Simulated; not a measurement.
# Molecular dynamics of CaH20Cl2O10

The input (input.yaml):

```yaml
accuracy: low
crystal:
  lattice:
    - [7.806832, 0.0, 0.0]
    - [0.0, 7.806832, 0.0]
    - [0.0, 0.0, 7.806832]
  atoms:
    - { symbol: O, position: [0.09203762, 0.77171769, 0.02502391] }
    - { symbol: H, position: [0.17753679, 0.70530545, 0.08947494] }
    - { symbol: H, position: [0.02686287, 0.82508172, 0.11890344] }
    - { symbol: O, position: [0.52550158, 0.4357426, 0.82527311] }
    - { symbol: H, position: [0.56202362, 0.54930108, 0.86599499] }
    - { symbol: H, position: [0.63490073, 0.38427531, 0.79382945] }
    - { symbol: O, position: [0.73644397, 0.71284184, 0.61851842] }
    - { symbol: H, position: [0.629124, 0.69575719, 0.55324297] }
    - { symbol: H, position: [0.80396398, 0.77282037, 0.53158972] }
    - { symbol: O, position: [0.85648329, 0.88305589, 0.2854359] }
    - { symbol: H, position: [0.81256896, 0.99973112, 0.29437618] }
    - { symbol: H, position: [0.76925049, 0.81376193, 0.22861292] }
    - { symbol: O, position: [0.85973145, 0.38068715, 0.67357796] }
    - { symbol: H, position: [0.84057878, 0.50537368, 0.67151573] }
    - { symbol: H, position: [0.83965252, 0.35091032, 0.55248531] }
    - { symbol: O, position: [0.33251861, 0.37225699, 0.55741406] }
    - { symbol: H, position: [0.40814379, 0.41685401, 0.64947524] }
    - { symbol: H, position: [0.32693297, 0.46354158, 0.47168908] }
    - { symbol: O, position: [0.5976088, 0.10951865, 0.45301228] }
    - { symbol: H, position: [0.51205743, 0.19857132, 0.46547103] }
    - { symbol: H, position: [0.53246256, 0.00630335, 0.42965665] }
    - { symbol: O, position: [0.15498021, 0.9466126, 0.50273014] }
    - { symbol: H, position: [0.08437966, 0.95356277, 0.39936989] }
    - { symbol: H, position: [0.24618568, 0.86125439, 0.47202835] }
    - { symbol: O, position: [0.76573289, 0.59754784, 0.06734354] }
    - { symbol: H, position: [0.87959122, 0.62455989, 0.01958086] }
    - { symbol: H, position: [0.78872008, 0.50875166, 0.15154708] }
    - { symbol: O, position: [0.29499934, 0.1623242, -0.12335402] }
    - { symbol: H, position: [0.37719825, 0.25067632, -0.08996593] }
    - { symbol: H, position: [0.32713502, 0.05828481, -0.06145796] }
    - { symbol: Ca, position: [0.10932474, 0.20139613, 0.63567331] }
    - { symbol: Cl, position: [-0.0186397, 0.27578428, 0.32237504] }
    - { symbol: Cl, position: [0.41621771, 0.71394997, 0.36160561] }
basis:
  ecutwfc: 500.0
kpoints:
  mp_grid: { grid: [1, 1, 1] }
hamiltonian:
  xc: r2scan
  dispersion: d3bj
scf:
  occupations: { method: fermi_dirac, width: 0.05 }
  lower_state_search: "off"
md:
  timestep: 0.5
  n_steps: 40
  ensemble: nvt_langevin
  temperature: 700.0
  initial_velocities: maxwell_boltzmann
  seed: 506012
  friction: 0.02
```

Command:

```bash
$ dft run input.yaml --threads 1 --pin off --max-ram 3072MiB --backend cpu --events-out ev --progress --plain --runs-dir out
```

It starts from a partly relaxed structure (largest force component 0.95 eV/Å).

Output, in part (step lines):

```
md step     0: t =     0.00 fs  T =   678.8 K  F+E_penalty+E_count = -10004.86247607 eV  E_kin = 2.895424 eV  (9 SCF iters)
md step     1: t =     0.50 fs  T =   663.9 K  F+E_penalty+E_count = -10004.80088840 eV  E_kin = 2.831739 eV  (8 SCF iters)
md step     2: t =     1.00 fs  T =   604.8 K  F+E_penalty+E_count = -10004.63486667 eV  E_kin = 2.579619 eV  (8 SCF iters)
md step     3: t =     1.50 fs  T =   572.0 K  F+E_penalty+E_count = -10004.41602125 eV  E_kin = 2.440115 eV  (8 SCF iters)
md step     4: t =     2.00 fs  T =   517.4 K  F+E_penalty+E_count = -10004.21525569 eV  E_kin = 2.207130 eV  (8 SCF iters)
md step     5: t =     2.50 fs  T =   484.6 K  F+E_penalty+E_count = -10004.08518839 eV  E_kin = 2.067281 eV  (6 SCF iters)
md step     6: t =     3.00 fs  T =   504.9 K  F+E_penalty+E_count = -10004.03817373 eV  E_kin = 2.153563 eV  (6 SCF iters)
md step     7: t =     3.50 fs  T =   510.0 K  F+E_penalty+E_count = -10004.07705996 eV  E_kin = 2.175474 eV  (6 SCF iters)
md step     8: t =     4.00 fs  T =   555.0 K  F+E_penalty+E_count = -10004.16510886 eV  E_kin = 2.367481 eV  (6 SCF iters)
md step     9: t =     4.50 fs  T =   566.5 K  F+E_penalty+E_count = -10004.23062892 eV  E_kin = 2.416586 eV  (6 SCF iters)
md step    10: t =     5.00 fs  T =   525.4 K  F+E_penalty+E_count = -10004.23384396 eV  E_kin = 2.240934 eV  (8 SCF iters)
md step    11: t =     5.50 fs  T =   519.0 K  F+E_penalty+E_count = -10004.17532484 eV  E_kin = 2.213785 eV  (6 SCF iters)
md step    12: t =     6.00 fs  T =   487.7 K  F+E_penalty+E_count = -10004.07605239 eV  E_kin = 2.080310 eV  (6 SCF iters)
md step    13: t =     6.50 fs  T =   446.7 K  F+E_penalty+E_count = -10003.98469739 eV  E_kin = 1.905263 eV  (6 SCF iters)
md step    14: t =     7.00 fs  T =   447.9 K  F+E_penalty+E_count = -10003.95511554 eV  E_kin = 1.910348 eV  (6 SCF iters)
md step    15: t =     7.50 fs  T =   443.5 K  F+E_penalty+E_count = -10003.98853337 eV  E_kin = 1.891770 eV  (6 SCF iters)
md step    16: t =     8.00 fs  T =   448.7 K  F+E_penalty+E_count = -10004.04965342 eV  E_kin = 1.914151 eV  (6 SCF iters)
md step    17: t =     8.50 fs  T =   473.4 K  F+E_penalty+E_count = -10004.09390715 eV  E_kin = 2.019261 eV  (6 SCF iters)
md step    18: t =     9.00 fs  T =   461.2 K  F+E_penalty+E_count = -10004.08956036 eV  E_kin = 1.967126 eV  (6 SCF iters)
md step    19: t =     9.50 fs  T =   437.6 K  F+E_penalty+E_count = -10004.04652127 eV  E_kin = 1.866413 eV  (6 SCF iters)
md step    20: t =    10.00 fs  T =   427.4 K  F+E_penalty+E_count = -10003.96931774 eV  E_kin = 1.822918 eV  (8 SCF iters)
md step    21: t =    10.50 fs  T =   435.2 K  F+E_penalty+E_count = -10003.87737031 eV  E_kin = 1.856547 eV  (6 SCF iters)
md step    22: t =    11.00 fs  T =   422.0 K  F+E_penalty+E_count = -10003.79075429 eV  E_kin = 1.800253 eV  (6 SCF iters)
md step    23: t =    11.50 fs  T =   426.8 K  F+E_penalty+E_count = -10003.72353871 eV  E_kin = 1.820451 eV  (6 SCF iters)
md step    24: t =    12.00 fs  T =   407.9 K  F+E_penalty+E_count = -10003.69526960 eV  E_kin = 1.739823 eV  (6 SCF iters)
md step    25: t =    12.50 fs  T =   413.8 K  F+E_penalty+E_count = -10003.70304296 eV  E_kin = 1.765242 eV  (6 SCF iters)
md step    26: t =    13.00 fs  T =   427.3 K  F+E_penalty+E_count = -10003.72518878 eV  E_kin = 1.822614 eV  (6 SCF iters)
md step    27: t =    13.50 fs  T =   436.5 K  F+E_penalty+E_count = -10003.73008774 eV  E_kin = 1.861750 eV  (6 SCF iters)
md step    28: t =    14.00 fs  T =   435.7 K  F+E_penalty+E_count = -10003.69835231 eV  E_kin = 1.858644 eV  (6 SCF iters)
md step    29: t =    14.50 fs  T =   391.6 K  F+E_penalty+E_count = -10003.63592659 eV  E_kin = 1.670335 eV  (6 SCF iters)
md step    30: t =    15.00 fs  T =   392.5 K  F+E_penalty+E_count = -10003.57806207 eV  E_kin = 1.674417 eV  (8 SCF iters)
md step    31: t =    15.50 fs  T =   417.7 K  F+E_penalty+E_count = -10003.54766028 eV  E_kin = 1.781612 eV  (6 SCF iters)
md step    32: t =    16.00 fs  T =   447.2 K  F+E_penalty+E_count = -10003.55991242 eV  E_kin = 1.907572 eV  (6 SCF iters)
md step    33: t =    16.50 fs  T =   469.3 K  F+E_penalty+E_count = -10003.61328318 eV  E_kin = 2.001981 eV  (6 SCF iters)
md step    34: t =    17.00 fs  T =   489.5 K  F+E_penalty+E_count = -10003.67185744 eV  E_kin = 2.087890 eV  (6 SCF iters)
md step    35: t =    17.50 fs  T =   488.9 K  F+E_penalty+E_count = -10003.69297771 eV  E_kin = 2.085627 eV  (6 SCF iters)
md step    36: t =    18.00 fs  T =   482.4 K  F+E_penalty+E_count = -10003.66794707 eV  E_kin = 2.057907 eV  (6 SCF iters)
md step    37: t =    18.50 fs  T =   463.9 K  F+E_penalty+E_count = -10003.61112330 eV  E_kin = 1.978923 eV  (6 SCF iters)
md step    38: t =    19.00 fs  T =   453.8 K  F+E_penalty+E_count = -10003.55334195 eV  E_kin = 1.935564 eV  (6 SCF iters)
md step    39: t =    19.50 fs  T =   452.9 K  F+E_penalty+E_count = -10003.52308321 eV  E_kin = 1.932029 eV  (6 SCF iters)
md step    40: t =    20.00 fs  T =   489.5 K  F+E_penalty+E_count = -10003.52608680 eV  E_kin = 2.087914 eV  (8 SCF iters)
```

The run went to its last step. The mean temperature of the second half is 37 % below the set value. A run of 0.02 ps of so small a system gives no equilibrium averages. Limits of this set-up: coarse k mesh, low accuracy level.

Mean squared displacements from the first frame to the last, about the centre of mass: O 0.03 Å², H 0.15 Å², Ca 0.02 Å², Cl 0.01 Å².

Last frame:

```xyz
33
Lattice="7.8068 0.0000 0.0000 0.0000 7.8068 0.0000 0.0000 0.0000 7.8068" Properties=species:S:1:pos:R:3
O 0.801 5.941 0.138
H 1.748 5.989 0.492
H 0.307 6.431 0.803
O 4.128 3.667 6.420
H 4.444 3.965 7.275
H 4.950 3.540 5.965
O 5.590 5.468 4.918
H 4.755 5.222 4.519
H 6.037 6.028 4.246
O 6.674 6.926 2.067
H 6.497 7.867 2.096
H 5.960 6.444 1.632
O 6.827 3.088 5.352
H 6.739 4.076 5.346
H 6.750 2.871 4.393
O 2.640 3.011 4.397
H 3.050 3.269 5.218
H 2.697 3.790 3.873
O 4.654 0.740 3.519
H 3.929 1.501 3.428
H 4.139 -0.084 3.673
O 1.343 7.275 3.864
H 0.575 7.026 3.221
H 2.127 6.739 3.544
O 6.088 4.682 0.522
H 6.793 5.066 0.011
H 6.473 3.961 1.095
O 2.299 1.353 -1.050
H 2.804 2.155 -0.867
H 2.979 0.713 -1.167
Ca 0.760 1.589 5.058
Cl -0.248 2.108 2.565
Cl 3.257 5.506 2.826
```

The run took 14 min on 1 thread of Arm Neoverse V1, with other jobs on the host, peak memory 0.88 GiB.
